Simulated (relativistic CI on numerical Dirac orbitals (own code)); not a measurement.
**Lr69+: q coefficients and field-shift factors**

Method of calculation: Dirac-Coulomb-Breit CI, orbitals from a KLI potential per configuration, derivatives by finite differences, unscaled Slater integrals, QED left out (own radial code, finite nucleus).

CI space (outside the closed core [Ar] 3d10): 4s²4p⁴, 4s²4p³4d, 4s4p⁵, 4s²4p²4d², 4p⁶, 4s²4p³4f, 4s4p⁴4d, 4s²4p²4f². Levels of other configurations are missing.

With x = (α/α₀)² − 1 an excitation energy changes as ω = ω₀ + qx; K = 2q/ω₀ is the relative enhancement. Terms are leading LS components, so labels can repeat. The field-shift factor is F = δν/δ⟨r²⟩ for the transition from the lowest level.

Lowest level 4s²4p⁴ ³P2.

| Level | ω₀ (cm⁻¹) | q (cm⁻¹) | F (GHz/fm²) |
| --- | --- | --- | --- |
| 4s²4p⁴ ¹S0 | 117127 | 5128 | 15.1 |
| 4s²4p³4d ³D°2 | 2150146 | 165400 | 224 |
| 4s²4p³4d ³P°0 | 2192165 | 168100 | 232 |
| 4s²4p³4d ³D°1 | 2205445 | 174500 | 186 |
| 4s²4p³4d ³F°3 | 2206365 | 168300 | 235 |
| 4s²4p³4d ³F°4 | 3060724 | 1.1e+06 | 371 |
| 4s²4p³4d ³D°2 | 3131301 | 1.126e+06 | 264 |
| 4s²4p³4d ³D°3 | 3266658 | 1.123e+06 | 354 |
| 4s²4p³4d ³D°1 | 3319571 | 1.127e+06 | 338 |
| 4s²4p²4d² ³F2 | 4310241 | 361300 | 344 |
| 4s²4p²4d² ³P0 | 4434047 | 370500 | 345 |
| 4s²4p⁴ ³P1 | 4621843 | 7.219e+06 | -7460 |
| 4s²4p⁴ ¹D2 | 4673351 | 7.185e+06 | -7430 |
| 4s²4p²4d² ³F3 | 5265817 | 1.296e+06 | 467 |
| 4s²4p²4d² ¹G4 | 5290444 | 1.254e+06 | 497 |
| 4s²4p²4d² ³P2 | 5323263 | 1.306e+06 | 462 |
| 4s²4p²4d² ³P1 | 5362194 | 1.323e+06 | 439 |
| 4s²4p³4f ³F3 | 5487798 | 1.166e+06 | 420 |
| 4s²4p³4f ³F2 | 5531968 | 1.186e+06 | 420 |
| 4s²4p³4f ³D1 | 5552032 | 1.152e+06 | 457 |
| 4s²4p³4f ³G4 | 5604497 | 1.205e+06 | 488 |
| 4s²4p³4f ³G5 | 5799901 | 1.399e+06 | 603 |
| 4s²4p³4f ³F3 | 5803292 | 1.412e+06 | 539 |

At this charge energies of transitions that change n are usually good to better than 1 %, and those within a shell (Δn = 0) to a few per cent.

Which transition from the lowest level has the largest |K|?

4s²4p⁴ ³P1 at 4621843 cm⁻¹, K = 3.12.
